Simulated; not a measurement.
Task: The mean radii <r> (bohr) of the occupied orbitals of an atom or ion are listed with their occupations. Calculated with a radial shooting solver on a logarithmic mesh with Libxc functionals: Dirac Kohn-Sham, BLYP, spin-unpolarised, spherical densities, finite nucleus; Fermi nuclear charge, rms radius of each element as measured or else 0.836 A^(1/3) + 0.57 fm.

| orbital | occ. | <r> |
|---|---|---|
| 1s1/2 | 2 | 0.01302 |
| 2s1/2 | 2 | 0.05379 |
| 2p1/2 | 2 | 0.04333 |
| 2p3/2 | 4 | 0.05397 |
| 3s1/2 | 2 | 0.1402 |
| 3p1/2 | 2 | 0.1314 |
| 3p3/2 | 4 | 0.1505 |
| 3d3/2 | 4 | 0.1295 |
| 3d5/2 | 6 | 0.1351 |
| 4s1/2 | 2 | 0.3039 |
| 4p1/2 | 2 | 0.3015 |
| 4p3/2 | 4 | 0.3388 |
| 4d3/2 | 4 | 0.3342 |
| 4d5/2 | 6 | 0.3452 |
| 4f5/2 | 6 | 0.3314 |
| 4f7/2 | 8 | 0.3367 |
| 5s1/2 | 2 | 0.6271 |
| 5p1/2 | 2 | 0.6495 |
| 5p3/2 | 4 | 0.7295 |
| 5d3/2 | 4 | 0.8099 |
| 5d5/2 | 6 | 0.8380 |
| 6s1/2 | 2 | 1.384 |
| 6p1/2 | 2 | 1.542 |
| 6p3/2 | 3 | 1.783 |
| 5f5/2 | 6 | 1.283 |
| 5f7/2 | 1 | 1.324 |
| 7s1/2 | 1 | 3.401 |
| 6f5/2 | 1 | 8.100 |

Name the element and its charge. Open shells, if any, fill j = l - 1/2 first.

Result: Z = 95, americium, charge +1: Am+ in [Hg] 5f7 6p5 7s1 6f1. The 1s radius gives Z: for a bare nucleus <r> = (2 gamma + 1)/(2Z) with gamma = sqrt(1 - (Z/c)^2), 0.01285 bohr for Z = 95, and screening makes it slightly larger (0.01302 here). The occupations add up to 94, and the charge is Z minus that.

The run behind this took 0.26 s of wall time on one thread (processor not recorded).
